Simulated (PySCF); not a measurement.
Isomers of C3H13OPSi2, mass 152.024 u with the commonest isotopes. Method used: PBE0-D3(BJ)/def2-SVP geometry optimisation, gas phase in PySCF 2.14.0. One conformer each, none proved a minimum here; rigid rotors.

Question: Order these by rotational constant C, largest first.
A. `[CH3:1][CH:2]([CH3:3])[O:4][Si@@H:5]([SiH3:6])[PH2:7]` with C1–C2–O4–Si5 70°, C2–O4–Si5–Si6 38°, O4–Si5–P7–H -83° and -177°
B. `[CH3:1][CH2:2][Si@@:3]([SiH3:4])([PH2:5])[O:6][CH3:7]` with C1–C2–Si3–Si4 -60°, C2–Si3–P5–H -76° and -170°, C2–Si3–O6–C7 72°
C. `[CH3:1][CH2:2][CH2:3][Si@H:4]([PH2:5])[O:6][SiH3:7]` with C1–C2–C3–Si4 -179°, C2–C3–Si4–P5 -58°, C3–Si4–P5–H -167° and -72°, C3–Si4–O6–Si7 102°

Answer: B (967.3 MHz), A (664.8 MHz), C (570.2 MHz).

Question: Order these by rotational constant A, smallest first.
A. `[CH3:1][CH2:2][CH2:3][Si@H:4]([PH2:5])[O:6][SiH3:7]` with C1–C2–C3–Si4 -179°, C2–C3–Si4–P5 -58°, C3–Si4–P5–H -167° and -72°, C3–Si4–O6–Si7 102°
B. `[CH3:1][CH:2]([CH3:3])[O:4][Si@@H:5]([SiH3:6])[PH2:7]` with C1–C2–O4–Si5 70°, C2–O4–Si5–Si6 38°, O4–Si5–P7–H -83° and -177°
C. `[CH3:1][CH2:2][Si@@:3]([SiH3:4])([PH2:5])[O:6][CH3:7]` with C1–C2–Si3–Si4 -60°, C2–Si3–P5–H -76° and -170°, C2–Si3–O6–C7 72°

Answer: C (1223 MHz), B (1652 MHz), A (1920 MHz).

Question: Order these by out-of-plane moment Σ m c² = (Ia + Ib − Ic)/2, largest first.
A. `[CH3:1][CH2:2][CH2:3][Si@H:4]([PH2:5])[O:6][SiH3:7]` with C1–C2–C3–Si4 -179°, C2–C3–Si4–P5 -58°, C3–Si4–P5–H -167° and -72°, C3–Si4–O6–Si7 102°
B. `[CH3:1][CH:2]([CH3:3])[O:4][Si@@H:5]([SiH3:6])[PH2:7]` with C1–C2–O4–Si5 70°, C2–O4–Si5–Si6 38°, O4–Si5–P7–H -83° and -177°
C. `[CH3:1][CH2:2][Si@@:3]([SiH3:4])([PH2:5])[O:6][CH3:7]` with C1–C2–Si3–Si4 -60°, C2–Si3–P5–H -76° and -170°, C2–Si3–O6–C7 72°

Answer: C (186.15 u·Å²), B (62.95 u·Å²), A (42.80 u·Å²).

| SMILES | point group | Ia (u·Å²) | Ib (u·Å²) | Ic (u·Å²) | κ | μa (D) | μb (D) | μc (D) |
| --- | --- | --- | --- | --- | --- | --- | --- | --- |
| CC(C)O[Si@@H]([SiH3])P | C1 | 305.94 | 580.21 | 760.25 | -0.58 | 0.99 | 1.25 | 0.12 |
| CCC[Si@H](P)O[SiH3] | C1 | 263.27 | 708.65 | 886.33 | -0.79 | 0.14 | 0.70 | 0.52 |
| CC[Si@@]([SiH3])(P)OC | C1 | 413.08 | 481.69 | 522.48 | -0.36 | 0.77 | 1.35 | 0.82 |

Run times: 3 timed runs behind this (PBE0-D3(BJ)/def2-SVP geometry optimisation; inputs of 20 atoms) took 6 to 7.6 min of wall time each, on one thread of AMD EPYC. The hosts were shared, so the times are rough.
